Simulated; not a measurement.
Two structures of CH6O3Si, singlet, reached by relaxing down either side of one saddle point (PBE0-D4/def2-TZVP). Energies are electronic, without zero-point energy. Basis: def2-TZVPP and def2-QZVPP; cores frozen in the correlated methods. Extrapolation: Hartree–Fock as exp(−7.88 √X), correlation as X^−2.97. First:

```
11
angstrom
Si -0.5380 -0.1931 0.7777
O 0.4598 -0.4561 -0.4914
C 1.3103 0.5263 -1.0386
H 0.2252 0.4072 1.8907
O -1.7401 0.8680 0.4801
O -1.1939 -1.6472 1.1300
H 0.7407 1.2692 -1.6056
H 1.8822 1.0456 -0.2610
H 2.0131 0.0350 -1.7134
H -2.4784 0.5626 -0.0501
H -0.6809 -2.4175 0.8814
```

Second:

Si1  (-0.929, -0.463, 1.453)
O2  (1.088, -0.120, 0.496)
C3  (1.089, 0.413, -0.827)
H4  (1.568, 0.471, 1.086)
O5  (-1.518, 0.980, 0.866)
O6  (-1.361, -1.428, 0.143)
H7  (0.446, -0.239, -1.416)
H8  (0.687, 1.428, -0.844)
H9  (2.100, 0.399, -1.240)
H10  (-1.931, 0.925, -0.002)
H11  (-1.239, -2.368, 0.285)
(Å)

Task: Which bonds change from the first to the second?

Result: CH₆O₃Si ([CH3][O][SiH]([OH])[OH]) → SiH₂O₂ ([OH][Si][OH]) + CH₄O ([CH3][OH]); bonds formed: O2–H4; bonds broken: Si1–O2, Si1–H4.

Task: Give the saddle point's structure and its height above each. (To be estimated.)

Result: By the calculation: 3.491 eV above the first and 1.138 eV above the second (CCSD(T) at an estimated basis limit (MP2 extrapolated from triple and quadruple zeta, plus CCSD(T) − MP2 in triple zeta)).
```
atom    x (Å)    y (Å)    z (Å)
 Si1  -0.6132  -0.3279   1.1066
  O2   0.8976  -0.3589   0.0356
  C3   1.2418   0.6238  -0.9412
  H4   1.0127  -0.1341   1.2681
  O5  -1.4767   0.9554   0.5431
  O6  -1.5399  -1.6125   0.6310
  H7   0.7607   0.3601  -1.8842
  H8   0.9004   1.6160  -0.6362
  H9   2.3238   0.6234  -1.0759
 H10  -2.2492   0.7310   0.0162
 H11  -1.2580  -2.4763   0.9370
```

T1 diagnostic: at most 0.015.

Losses and insertions of silylenes and their heavier kin drive the gas-phase chemistry of silicon and germanium vapour deposition.

Labels in which every atom is bracketed show which atoms are joined, not bond orders.

For scale, one of the runs: CCSD(T)/def2-TZVPP, 250 basis functions, launched by `dft run in.yaml --threads 8 --pin off --events-out ev --progress --plain --max-ram 19148MiB`. Time: 21 s of wall clock on 8 CPU threads of an Intel Xeon 6975P-C; the host was shared. Peak host memory: 6.3 GiB.
